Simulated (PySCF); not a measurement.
Computed properties of C₃H₉FOSi, SMILES COC[Si@H](C)F

C3H9FOSi, SMILES COC[Si@H](C)F. Geometry optimised at TPSSh-D3(BJ)/def2-SVP. The structure was generated by enumeration; whether it is a known compound was not checked. One conformer was computed; it need not be the lowest. All values are computed for the isolated molecule unless a solvent is named; none is compared with measurement here.

**Structure.** All 39 harmonic modes at TPSSh-D3(BJ)/def2-SVP (PySCF) are real, so it is a minimum. With heavy atoms numbered as in [CH3:1][O:2][CH2:3][Si@H:4]([CH3:5])[F:6], the shortest bond between them is C1–O2 at 1.407 Å and the longest C3–Si4 at 1.891 Å.

**Vibrations.** The strongest infrared lines (harmonic, unscaled, degenerate partners summed) lie at 905 cm⁻¹ (230 km/mol, H 70 %, Si 16 %, C 12 %), 949 cm⁻¹ (193 km/mol, H 46 %, Si 33 %, F 12 %, C 9 %), 2258 cm⁻¹ (168 km/mol, H 97 %). The softest mode is at 68 cm⁻¹ and the zero-point energy is 74.1 kcal/mol.

**Electronic structure.** PBE0/def2-TZVP (PySCF) places the frontier levels at -7.68 and 0.89 eV, a gap of 8.57 eV, and gives a dipole moment of 2.35 D and a mean polarisability of 66.5 bohr³. PBE/def2-TZVP (PySCF) at the same geometry gives -6.08 and -0.04 eV, so its gap is 2.53 eV narrower. An orbital gap is neither the optical nor the fundamental gap.

**Excitations.** TDA-M06-2X/def2-SVPD (PySCF) has S1 at 7.42 eV (167 nm, f = 0.020, weak); the most intense of the 6 singlets computed lies at 8.08 eV (f = 0.03). T1 (TDA) is at 7.15 eV, 0.27 eV under S1. TDA-PBE/def2-SVPD (PySCF) puts S1 at 6.00 eV. No vertical singlet excitation falls in the visible range (under 3.1 eV).

**NMR.** GIAO shifts at KT2/pcSseg-1 (PySCF) (non-relativistic, atoms alike by connectivity averaged): ¹³C from -2.0 to 71.0 ppm against TMS; ¹H from 0.7 to 5.4 ppm against TMS; ²⁹Si at 25.6 ppm against TMS; ¹⁹F at -238.9 ppm against CFCl3.
